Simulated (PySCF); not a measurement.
H2Al2F4, singlet, at a GFN2-xTB geometry (such geometries of metal compounds can be far from the true shape). Base run: PySCF with MP2/STO-3G.

The PySCF input:
```python
from pyscf import gto, scf, mp

mol = gto.Mole()
mol.atom = '''
    Al    1.26899936    0.00390037    0.00215817
    Al   -1.26899936   -0.00390037   -0.00215817
    H    -0.00373604    1.21325691    0.00411433
    F     2.02790463    0.00134015    1.44625611
    F     2.03278201    0.01114068   -1.43935016
    H     0.00373604   -1.21325691   -0.00411433
    F    -2.03278201   -0.01114068    1.43935016
    F    -2.02790463   -0.00134015   -1.44625611
'''
mol.basis = 'sto-3g'
mol.verbose = 4
mol.build()

mf = scf.RHF(mol)
mf.kernel()

pt = mp.MP2(mf, frozen=14)
pt.kernel()
print('E(MP2) = %.10f' % pt.e_tot)
```

Each row names what was changed in the base input (with any setting that the change needs).

```tsv
change	basis functions	E (Eh)	MP2 correlation (Eh)	SCF-reference HOMO (eV)	SCF-reference HOMO-LUMO gap (eV)
base	40	-871.61752	-0.11819	-9.85	18.49
basis = 3-21G	66	-878.81108	-0.55056	-14.26	16.24
basis = 6-31G	66	-883.43303	-0.57393	-14.63	15.81
basis = pcseg-0	66	-881.82257	-0.57147	-14.63	15.96
basis = def2-SV(P)	96	-883.45482	-0.86581	-14.21	15.95
basis = 6-31G*	96	-883.84280	-0.80446	-14.05	15.92
basis = 6-31G**	102	-883.85885	-0.81770	-14.04	15.91
basis = def2-SVP	102	-883.47578	-0.88233	-14.20	15.93
basis = pc-1	102	-883.81782	-0.87587	-14.29	16.16
basis = pcseg-1	102	-883.78394	-0.87408	-14.37	15.95
basis = cc-pVDZ	102	-883.95007	-0.88870	-14.21	15.82
basis = 6-31+G*	120	-883.88717	-0.82422	-14.19	15.20
basis = 6-311G**	136	-884.14752	-0.96315	-14.20	15.67
```

Totals compare only among sets that treat the same electrons; sets with core potentials leave the core out.
